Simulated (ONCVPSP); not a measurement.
**Pseudopotential generation for Pt (Z = 78): ONCV, PBEsol, scalar-relativistic.**

ONCVPSP 4.0.1 was run on this input:

```
# ATOM AND REFERENCE CONFIGURATION
# atsym  z   nc   nv     iexc    psfile
  Pt 78.00   12    2  -116133      upf
#
#   n    l    f
    1    0    2.00
    2    0    2.00
    2    1    6.00
    3    0    2.00
    3    1    6.00
    3    2   10.00
    4    0    2.00
    4    1    6.00
    4    2   10.00
    4    3   14.00
    5    0    2.00
    5    1    6.00
    5    2    9.00
    6    1    1.00
#
# PSEUDOPOTENTIAL AND OPTIMIZATION
# lmax
    3
#
#   l,   rc,      ep,       ncon, nbas, qcut
    0    3.15    0.40    3    6    2.20
    1    3.75    0.00    4    8    2.40
    2    1.65    0.00    3    6    6.20
    3    4.10    0.27    5   10    2.40
#
# LOCAL POTENTIAL
# lloc, lpopt,  rc(5),   dvloc0
    4    2    1.40    0.00
#
# VANDERBILT-KLEINMAN-BYLANDER PROJECTORs
# l, nproj, debl
    0    2    0.40
    1    2    2.60
    2    2    1.90
    3    2    3.60
#
# MODEL CORE CHARGE
# icmod, fcfact, rcfact
    0    0.00    0.00
#
# LOG DERIVATIVE ANALYSIS
# epsh1, epsh2, depsh
   -2.00    5.00    0.02
#
# OUTPUT GRID
# rlmax, drl
    6.00    0.01
#
# TEST CONFIGURATIONS
# ncnf
    4
# nvcnf
#   n    l    f
    3
    5    2    9.00
    6    1    0.00
    6    0    1.00
#
    2
    5    2    9.00
    6    1    0.00
#
    2
    5    2    8.00
    6    1    0.00
#
    3
    5    2    9.00
    6    1    0.00
    6    0    0.50
#
```

Command:

```bash
oncvpsp.x < Pt.dat > Pt.out
```

Output (shortened: citation, most of the input echo, consistency checks and plot data are left out):

```
ONCVPSP  (Optimized Norm-Conservinng Vanderbilt PSeudopotential)
scalar-relativistic version 4.0.1

#   n    l    f        energy (Ha)
    1    0    2.00    -2.8816394E+03
    2    0    2.00    -5.0629472E+02
    2    1    6.00    -4.3878534E+02
    3    0    2.00    -1.1897461E+02
    3    1    6.00    -9.9319758E+01
    3    2   10.00    -7.8012647E+01
    4    0    2.00    -2.5611818E+01
    4    1    6.00    -1.9166723E+01
    4    2   10.00    -1.1344750E+01
    4    3   14.00    -2.6520843E+00
    5    0    2.00    -3.8196089E+00
    5    1    6.00    -2.1359138E+00
    5    2    9.00    -2.9916921E-01
    6    1    1.00    -6.7049977E-02

Reference configufation results
  iterations    31
  all-electron total energy (Ha)   -1.84081759D+04

Begin loop to  construct optimized pseudo wave functions
and semi-local pseudopoentials for all angular momenta

WARNING wellstate: localized bound state found for n= 6 l= 0
WARNING this state with energy -0.26361452
WARNING will be used for the first projector

   Wellstate for l =  0  n =  7
     eigenvalue =   0.1364
     asymptotic potential =   0.6364
     half-point radius =  8.0005

Calculating optimized projector #   1

 for l=   0

    Fraction of norm inside rc  0.676655
    Optimizing pswf for qcut=   2.20 a_B^-1,  ecut=   2.43 Ha
    Residual kinetic energy error=  9.50D-04 Ha

    Energy error per electron        Cutoff
         Ha          eV             Ha
         0.01000     0.27211        0.82
         0.00100     0.02721        2.61
         0.00010     0.00272        8.99
         0.00001     0.00027       18.82

Calculating optimized projector #   2

 for l=   0

    Fraction of norm inside rc  0.153514
    Optimizing pswf for qcut=   2.20 a_B^-1,  ecut=   2.43 Ha
    Residual kinetic energy error=  1.09D-03 Ha

    Energy error per electron        Cutoff
         Ha          eV             Ha
         0.01000     0.27211        1.12
         0.00100     0.02721        2.48
         0.00010     0.00272        5.63
         0.00001     0.00027       10.97

   Wellstate for l =  1  n = 10
     eigenvalue =   2.5330
     asymptotic potential =   3.0330
     half-point radius =  6.7768

Calculating optimized projector #   1

 for l=   1

    Fraction of norm inside rc  0.399495
    Optimizing pswf for qcut=   2.40 a_B^-1,  ecut=   2.88 Ha
    Residual kinetic energy error=  5.08D-05 Ha

    Energy error per electron        Cutoff
         Ha          eV             Ha
         0.01000     0.27211        0.56
         0.00100     0.02721        0.97
         0.00010     0.00272        2.46
         0.00001     0.00027       10.38

Calculating optimized projector #   2

 for l=   1

    Fraction of norm inside rc  0.174205
    Optimizing pswf for qcut=   2.40 a_B^-1,  ecut=   2.88 Ha
    Residual kinetic energy error=  6.29D-02 Ha

    Energy error per electron        Cutoff
         Ha          eV             Ha
         0.01000     0.27211        6.06
         0.00100     0.02721       17.19
         0.00010     0.00272       20.13
         0.00001     0.00027       26.70

   Wellstate for l =  2  n =  7
     eigenvalue =   1.6008
     asymptotic potential =   2.1008
     half-point radius =  4.3877

Calculating optimized projector #   1

 for l=   2

    Fraction of norm inside rc  0.576361
    Optimizing pswf for qcut=   6.21 a_B^-1,  ecut=  19.25 Ha
    Residual kinetic energy error=  3.27D-04 Ha

    Energy error per electron        Cutoff
         Ha          eV             Ha
         0.01000     0.27211       13.94
         0.00100     0.02721       17.55
         0.00010     0.00272       28.84
         0.00001     0.00027       57.65

Calculating optimized projector #   2

 for l=   2

    Fraction of norm inside rc  0.077526
    Optimizing pswf for qcut=   6.21 a_B^-1,  ecut=  19.25 Ha
    Residual kinetic energy error=  2.89D-04 Ha

    Energy error per electron        Cutoff
         Ha          eV             Ha
         0.01000     0.27211       13.36
         0.00100     0.02721       17.37
         0.00010     0.00272       20.96
         0.00001     0.00027       35.73

   Wellstate for l =  3  n =  5
     eigenvalue =   0.2700
     asymptotic potential =   0.7700
     half-point radius =  7.8092

   Wellstate for l =  3  n = 10
     eigenvalue =   3.8700
     asymptotic potential =   4.3700
     half-point radius =  6.5822

Calculating optimized projector #   1

 for l=   3

    Fraction of norm inside rc  0.208262
    Optimizing pswf for qcut=   2.40 a_B^-1,  ecut=   2.87 Ha
    Residual kinetic energy error=  4.00D-04 Ha

    Energy error per electron        Cutoff
         Ha          eV             Ha
         0.01000     0.27211        1.07
         0.00100     0.02721        2.42
         0.00010     0.00272        5.72
         0.00001     0.00027       22.16

Calculating optimized projector #   2

 for l=   3

    Fraction of norm inside rc  0.240057
    Optimizing pswf for qcut=   2.40 a_B^-1,  ecut=   2.87 Ha
    Residual kinetic energy error=  1.00D+00 Ha

    Energy error per electron        Cutoff
         Ha          eV             Ha
         0.01000     0.27211        6.68
         0.00100     0.02721       25.06
         0.00010     0.00272       30.99
         0.00001     0.00027       36.08

Construct Vanderbilt / Kleinmman-Bylander projectors

B matrix Hermiticity error, ll=   0
   1   2    1.7102E-05

  Orthonormal projector coefficients  4.3375E+00  5.3983E-01

B matrix Hermiticity error, ll=   1
   1   2   -4.4870E-05

  Orthonormal projector coefficients  3.9990E+00  5.7368E-01

B matrix Hermiticity error, ll=   2
   1   2   -2.0544E-04

  Orthonormal projector coefficients  2.2787E+00 -7.0769E-01

B matrix Hermiticity error, ll=   3
   1   2    4.0765E-05

  Orthonormal projector coefficients -2.2713E+00  2.1609E+00

Pseudoatom total energy  -25.954807

Diagnostic tests using Vanderbilt-Kleinman-Bylander pseudopotentials
  1 or more projectors used as specified by nproj input data

   l    rcore       rmatch      e in        delta e   norm test  slope test

   0   3.1553763   3.2511804  -0.2636145   0.0000226   1.0000268   1.0001471
   0   3.1553763   3.2511804   0.1363855   0.0000018   1.0001044   1.0001044

   1   3.7531213   3.8670742  -0.0670500  -0.0000001   1.0000034   1.0000066
   1   3.7531213   3.8670742   2.5329500   0.0000029   0.9995870   0.9995870

   2   1.6537477   1.7039590  -0.2991692   0.0000777   1.0000529   1.0002841
   2   1.6537477   1.7039590   1.6008308   0.0003612   1.0004243   1.0004243

   3   4.1054646   4.2301154   0.2700000   0.0000012   1.0000050   1.0000050
run_diag: lschvkbbe ERROR   2   7   3  60  3.87000000E+00  4.07398984E+00
   3   4.1054646   4.2301154   3.8700000   0.2039898   0.0151690   0.0339877

 Testing for bound ghosts
   n   l    E NL Schr. Eq   E Basis Diag.   E Cutoff

       0                       -0.263440     12.69  WARNING - GHOST(-)
       0                       -0.102653     12.69  WARNING - GHOST(-)

   2   1       -0.067050       -0.065423     21.39

   3   2       -0.299091       -0.295510     67.23

 Testing for highly-localized positive-energy ghosts
       l    <radius>/rc     E Basis Diag.   E Cutoff

       1        0.246364        2.481021     21.39  WARNING - GHOST(+)

Test configuration 0

   n   l     f        eae           eps        diff
   1   0  2.0000-2881.63935172
   2   0  2.0000 -506.29472315
   2   1  6.0000 -438.78534417
   3   0  2.0000 -118.97460923
   3   1  6.0000  -99.31975817
   3   2 10.0000  -78.01264740
   4   0  2.0000  -25.61181829
   4   1  6.0000  -19.16672333
   4   2 10.0000  -11.34475023
   4   3 14.0000   -2.65208429
   5   0  2.0000   -3.81960889
   5   1  6.0000   -2.13591379
   5   2  9.0000   -0.29916921   -0.29909148    7.77D-05
   6   1  1.0000   -0.06704998   -0.06705004   -5.83D-08

    Total energies and differences
      AE_ref= -1.84081759D+04  AE_tst= -1.84081759D+04  dif=  0.00D+00
      PS_ref= -2.59548073D+01  PS_tst= -2.59548073D+01  dif=  3.55D-15
      PSP excitation error= -3.55D-15

Test configuration 1

   n   l     f        eae           eps        diff
   1   0  2.0000-2881.56410020
   2   0  2.0000 -506.22110922
   2   1  6.0000 -438.71173483
   3   0  2.0000 -118.90040524
   3   1  6.0000  -99.24555742
   3   2 10.0000  -77.93861075
   4   0  2.0000  -25.53728080
   4   1  6.0000  -19.09220034
   4   2 10.0000  -11.27029216
   4   3 14.0000   -2.57756213
   5   0  2.0000   -3.74408267
   5   1  6.0000   -2.05947307
   5   2  9.0000   -0.22664960   -0.22464306    2.01D-03
   6   0  1.0000   -0.20938898   -0.20921254    1.76D-04

    Total energies and differences
      AE_ref= -1.84081759D+04  AE_tst= -1.84083646D+04  dif= -1.89D-01
      PS_ref= -2.59548073D+01  PS_tst= -2.61431976D+01  dif= -1.88D-01
      PSP excitation error= -2.97D-04

Test configuration 2

   n   l     f        eae           eps        diff
   1   0  2.0000-2881.86673913
   2   0  2.0000 -506.52089190
   2   1  6.0000 -439.01158163
   3   0  2.0000 -119.20092683
   3   1  6.0000  -99.54608393
   3   2 10.0000  -78.23886955
   4   0  2.0000  -25.83826087
   4   1  6.0000  -19.39316677
   4   2 10.0000  -11.57116292
   4   3 14.0000   -2.87853606
   5   0  2.0000   -4.04671639
   5   1  6.0000   -2.36403297
   5   2  9.0000   -0.52674491   -0.52676750   -2.26D-05

    Total energies and differences
      AE_ref= -1.84081759D+04  AE_tst= -1.84080255D+04  dif=  1.50D-01
      PS_ref= -2.59548073D+01  PS_tst= -2.58042669D+01  dif=  1.51D-01
      PSP excitation error= -1.87D-04

Test configuration 3

   n   l     f        eae           eps        diff
   1   0  2.0000-2882.33884948
   2   0  2.0000 -506.99434441
   2   1  6.0000 -439.48499977
   3   0  2.0000 -119.67335340
   3   1  6.0000 -100.01850527
   3   2 10.0000  -78.71152594
   4   0  2.0000  -26.31018571
   4   1  6.0000  -19.86507240
   4   2 10.0000  -12.04307914
   4   3 14.0000   -3.35007526
   5   0  2.0000   -4.51390262
   5   1  6.0000   -2.82493968
   5   2  8.0000   -0.95216220   -0.95344865   -1.29D-03

    Total energies and differences
      AE_ref= -1.84081759D+04  AE_tst= -1.84072906D+04  dif=  8.85D-01
      PS_ref= -2.59548073D+01  PS_tst= -2.50687891D+01  dif=  8.86D-01
      PSP excitation error= -7.94D-04

Test configuration 4

   n   l     f        eae           eps        diff
   1   0  2.0000-2881.70964505
   2   0  2.0000 -506.36534518
   2   1  6.0000 -438.85599950
   3   0  2.0000 -119.04501073
   3   1  6.0000  -99.39016523
   3   2 10.0000  -78.08309115
   4   0  2.0000  -25.68211518
   4   1  6.0000  -19.23703024
   4   2 10.0000  -11.41508031
   4   3 14.0000   -2.72240913
   5   0  2.0000   -3.88980145
   5   1  6.0000   -2.20619660
   5   2  9.0000   -0.37173488   -0.37040328    1.33D-03
   6   0  0.5000   -0.33795334   -0.33762146    3.32D-04

    Total energies and differences
      AE_ref= -1.84081759D+04  AE_tst= -1.84082281D+04  dif= -5.22D-02
      PS_ref= -2.59548073D+01  PS_tst= -2.60068489D+01  dif= -5.20D-02
      PSP excitation error= -2.08D-04
```

Note: ghosts flagged at negative energy: s at -2.79 eV (a further GHOST(-) flag falls on a real empty level of the atom); GHOST(+) flagged for p at 67.5 eV. A true bound ghost makes a file unfit for plane-wave use.

The run took about 9.2 s on one core of a shared server CPU.
